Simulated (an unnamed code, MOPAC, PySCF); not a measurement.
Positional isomers: benzothiophene methyl+silyl. Gas-phase values, no solvent. Strings in code marks are SMILES.

Quantity: electronic energy of isomers of C9H10SSi relative to `Cc1c([SiH3])sc2ccccc12`, in kcal/mol. The restricted reference of `Cc1c([SiH3])ccc2ccsc12`, `Cc1c([SiH3])ccc2sccc12`, `Cc1c([SiH3])sc2ccccc12`, `Cc1cc([SiH3])c2ccsc2c1`, `Cc1cc([SiH3])c2sccc2c1`, `Cc1cc([SiH3])cc2sccc12`, `Cc1cc2cc([SiH3])ccc2s1`, `Cc1cc2ccc([SiH3])cc2s1` and `Cc1ccc([SiH3])c2ccsc12` is unstable towards unrestricted orbitals. Semi-empirical values (MOPAC) are differences of heats of formation.

Level 1: frozen-core CCSD(T)/cc-pVDZ // B3LYP-D3(BJ)/def2-SVP (unnamed code)
Level 2: frozen-core MP2/cc-pVDZ // B3LYP-D3(BJ)/def2-SVP (unnamed code)
Level 3: HF/6-31G* // B3LYP-D3(BJ)/def2-SVP (PySCF)
Level 4: PM7 // B3LYP-D3(BJ)/def2-SVP (MOPAC)

```tsv
species	level 1	level 2	level 3	level 4
`Cc1cc([SiH3])c2ccsc2c1`	2.78	2.78	3.30	5.19
`Cc1cc([SiH3])cc2sccc12`	2.54	2.50	2.95	5.44
`Cc1ccc([SiH3])c2ccsc12`	1.46	1.22	2.28	5.17
`Cc1c([SiH3])ccc2sccc12`	4.13	4.25	5.46	8.48
`Cc1cc2cc([SiH3])ccc2s1`	2.29	2.53	1.17	4.06
`Cc1cc([SiH3])c2sccc2c1`	2.72	2.69	3.44	2.79
`Cc1c([SiH3])ccc2ccsc12`	3.30	3.27	4.59	8.76
`Cc1cc2ccc([SiH3])cc2s1`	2.21	2.42	1.11	4.06
```
